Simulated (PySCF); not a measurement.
# What settings do to a single point of [Pb(CH3)3]−

The sound run of [Pb(CH3)3]− (singlet) uses PySCF 2.14.0, RKS PBE, Pb def2-SVP with ECP60, C def2-SVP, H def2-SVP; non-relativistic Hamiltonian with scalar-relativistic core potentials where named; density fitting; no spin-orbit coupling, grid (50, 194), threshold 1e-8 Eh and 55 cycles, at the relaxed geometry:

```xyz
13

Pb    0.0000    0.0000    0.6976
C     1.9907    0.0000   -0.6487
H     1.7119    0.0000   -1.7251
H     2.6108    0.9009   -0.4440
H     2.6108   -0.9009   -0.4440
C    -0.9954    1.7240   -0.6487
H    -0.8559    1.4826   -1.7251
H    -2.0856    1.8106   -0.4440
H    -0.5253    2.7115   -0.4440
C    -0.9954   -1.7240   -0.6487
H    -0.8559   -1.4826   -1.7251
H    -0.5252   -2.7115   -0.4440
H    -2.0856   -1.8106   -0.4440
```

There Pb1 has a Mulliken charge of 0.06 e and the dipole about the centre of mass is 1.97 D. Each run below changes one thing and starts from free metal ions and neutral atoms unless it says otherwise; with 55 cycles, smearing, a level shift and second-order steps follow where DIIS fails, and their cycles count. Energy shifts count from the sound run.

| change | outcome | cycles | energy shift (eV) | largest force component (eV/Å) | charge on Pb1 (e) | dipole about the centre of mass (D) |
| --- | --- | --- | --- | --- | --- | --- |
| start from the bare core Hamiltonian, limit 65 cycles | converged | 13 | 0.0000 | 0.01 | 0.06 | 1.97 |
| threshold 1e-06 | converged | 9 | 0.0000 | 0.01 | 0.06 | 1.98 |
| H11 put 1.1 Å from Pb1, limit 82 cycles | converged | 13 | 12.55 | 33.33 | 0.24 | 3.49 |

(1) How does the run with this change end: all coordinates × 0.94?

Unsound on purpose, so not properties of the compound: H11 put 1.1 Å from Pb1, limit 82 cycles.

Forces carry noise of the integration grid, about 0.01 to 0.03 eV/Å.

Answers

(1) outcome converged, cycles 11, energy shift (eV) 0.97, largest force component (eV/Å) 2.45, charge on Pb1 (e) -0.06, dipole about the centre of mass (D) 0.77.

Cost: 5 timed runs behind this (inputs of 13 atoms) took 4.4 to 36 s of wall time each (median 5.5 s), on 2 threads of Arm Neoverse V2. The hosts were shared with other jobs.
